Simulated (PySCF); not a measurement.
C2H6N, charge -1, singlet, at a GFN2-xTB geometry (a state made from the parent by changing its charge).

PySCF was given this input:
```python
from pyscf import gto, scf, dft, solvent

mol = gto.M(
    atom='''
C    -1.21462843    0.29446517    0.06169009
C     0.17319851   -0.44107076   -0.25560675
N     1.33780014    0.18407622    0.10951292
H    -2.06891049   -0.26856488   -0.32941386
H    -1.21027624    1.28898624   -0.38463616
H    -1.33393200    0.40402538    1.14091933
H    -0.03024366   -1.51950644    0.18105289
H     0.18157221   -0.58838825   -1.35536709
H     1.34576883    0.27454802    1.14435452
''',
    basis='6-31g',
    charge=-1,
    verbose=3,
)

mf = dft.RKS(mol)
mf.xc = 'pbe'
mf = mf.ddCOSMO()
mf.with_solvent.eps = 46.826
mf.kernel()
mf.analyze()
```

Task: What does this run give for the number of basis functions, HOMO energy, nuclear repulsion energy, total energy, HOMO-LUMO gap?

Result: 
```json
{
 "number_of_basis_functions": "39",
 "HOMO energy": "-1.27 eV",
 "nuclear_repulsion_energy": "75.0674 Eh",
 "total_energy": "-134.3677 Eh",
 "HOMO-LUMO gap": "4.15 eV"
}
```

Task: Roughly what does it cost on one core?

Result: around 11 core-seconds (rough).
